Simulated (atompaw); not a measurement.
**Pseudopotential generation for tungsten: PAW (atompaw), LDA (PW92), scalar-relativistic.**

| Property | Result |
| --- | --- |
| Element | tungsten (W) |
| Generator | atompaw 4.2.0.5 |
| Type | PAW |
| Functional | LDA (PW92) |
| Relativity | scalar-relativistic |
| Frozen core | [Xe] 4f14 |
| Valence charge | 6 |
| Reference configuration | 5d4 6s2 6p0 |
| Partial waves | 6s (bound): rc 2.80 bohr; 6s channel at 0.1 Ry: rc 3.00 bohr; 6p (bound, empty): rc 3.00 bohr; 6p channel at 2 Ry: rc 3.00 bohr; 5d (bound): rc 3.00 bohr; 5d channel at 2.5 Ry: rc 1.75 bohr |
| Local potential | troulliermartins scheme with l = 3 at 0 Ry, radius 2.75 bohr |
| Core correction | smooth core density matched at 2.50 bohr |
| Augmentation charge | besselshape compensation charge, radius 2.50 bohr; PAW radius 3.00 bohr; waves and projectors: custom polynom vanderbiltortho |

All-electron outer shells of the reference configuration (LDA (PW92), scalar-relativistic, ld1.x):

```csv
shell,level (eV),outermost node (bohr),outermost maximum (bohr)
5p,-43.39,0.57,1.09
4f,-33.46,–,0.43
6s,-5.90,1.28,2.64
5d,-4.68,0.63,1.50
6p,-1.46,1.54,3.75
```

**Question.** Does the generator finish with these settings?

**Answer.** No. atompaw 4.2.0.5 stopped with "atompaw: The overlap operator has at least one negative eigenvalue!": the overlap operator built from these waves and projectors is not positive definite.

Cost: the atompaw run behind this lasted 13 s of wall time on one thread (processor not recorded).
